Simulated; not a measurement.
Reaction (ligand exchange at a B–C bond): `C=CB(C)Cl` + `N=C=O` → `CB(Cl)N=C=O` + ethylene

Computed with an electronic-structure code on PBE0-D4/def2-TZVP structures; ΔE is electronic, products minus reactants. CCSD(T)/CBS adds triple-zeta CCSD(T) − MP2 to the extrapolated MP2 energy (def2 sets, frozen cores). This one scheme is used for every species. Functionals use def2-TZVPP. Each species was taken in one conformer, which may not be the lowest.

CCSD(T)/CBS gives -81.9 kJ/mol.

Problem. Another level gave -79.0 kJ/mol. Which?
A. HF/def2-TZVPP
B. ωB97X-V/def2-TZVPP
C. BHLYP/def2-TZVPP
D. revPBE-D4/def2-TZVPP

Solution. D. revPBE-D4 -79.0, ωB97X-V -83.3, BHLYP -91.1, HF/def2-TZVPP -95.4 kJ/mol.

Largest T1 diagnostic among the species: 0.018.

Leaving LDA and LC-ωPBE aside and taking each functional with its dispersion term where it has one, the values, not all of them listed here, spread over 9.8 kJ/mol, from BHLYP-D4 to revPBE-D4. At CCSD(T), def2-SVP lies −12.5 kJ/mol from the extrapolated value and def2-TZVPP −1.3 kJ/mol.

CCSD(T)/CBS has its own doubt, a few kJ/mol and more with outer-core shells, so smaller differences from it don't rank the levels.

Wall-clock times of runs on species here (4 to 11 atoms): revPBE-D4/def2-TZVPP single point (4 runs), 0.45 to 1.8 s each; PBE0-D4/def2-TZVP vibrational analysis (4 runs), 12 s to 2.2 min each. They ran on 2 to 4 threads of various AMD EPYC and Arm Neoverse processors (where recorded). Some hosts were shared, and the program was a development build.
